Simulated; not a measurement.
[Pd(edt)2]2- (C4H4PdS4²⁻), relaxed as a singlet with RKS PBE-D4/def2-SVPD, starting from the GFN2-xTB (ALPB water) geometry. Force threshold 0.02 eV/Å.

In the def2 sets Pd takes a core potential; there is no spin–orbit coupling. A multiply charged anion in the gas phase is held together partly by the finite basis. The highest occupied level of the charge -2 singlet lies above zero (up to 3.80 eV). The electron is either unbound and held by the finite basis, or the level is raised by self-interaction error.

Start:

| atom | x (Å) | y (Å) | z (Å) |
| --- | --- | --- | --- |
| Pd1 | 0.000 | -0.001 | 0.000 |
| S2 | -1.563 | 1.368 | 1.053 |
| C3 | -1.999 | 0.416 | 2.463 |
| C4 | -1.479 | -0.780 | 2.727 |
| S5 | -0.286 | -1.561 | 1.703 |
| H6 | -2.731 | 0.902 | 3.087 |
| H7 | -1.741 | -1.370 | 3.590 |
| S8 | 1.564 | -1.366 | -1.052 |
| C9 | 2.001 | -0.414 | -2.460 |
| C10 | 1.478 | 0.780 | -2.728 |
| S11 | 0.281 | 1.560 | -1.707 |
| H12 | 2.734 | -0.898 | -3.085 |
| H13 | 1.741 | 1.367 | -3.592 |

Problem. Estimate the energy that the relaxation releases and the steps that it takes.

Solution. 0.17 eV, in 5 steps; 11 s on 4 threads of AMD EPYC 9R45 on a shared host. No frequencies were taken in this run, so the end may be a saddle point.

Problem. Does the start keep its bonding and symmetry?

Solution. By distances, no bond broke or formed. The bond that changes most is Pd1–S5, from 2.33 to 2.37 Å (atoms count from 1). Point group D2h at the start, D2h at the end, both within 0.05 Å.

Problem. Predict the relaxed structure.

Solution. 
```tsv
atom	x (Å)	y (Å)	z (Å)
Pd1	0.0002	0.0001	0.0001
S2	-1.5879	1.3898	1.0683
C3	-2.0223	0.4270	2.4832
C4	-1.4881	-0.7948	2.7554
S5	-0.2871	-1.5860	1.7310
H6	-2.7723	0.8722	3.1637
H7	-1.8002	-1.3515	3.6591
S8	1.5883	-1.3896	-1.0680
C9	2.0221	-0.4271	-2.4834
C10	1.4880	0.7948	-2.7555
S11	0.2874	1.5862	-1.7308
H12	2.7720	-0.8724	-3.1640
H13	1.8000	1.3514	-3.6592
```
Bond lengths: 4 × Pd–S 2.37 Å; 4 × C–S 1.77 Å; 2 × C–C 1.36 Å; 4 × C–H 1.11 Å.
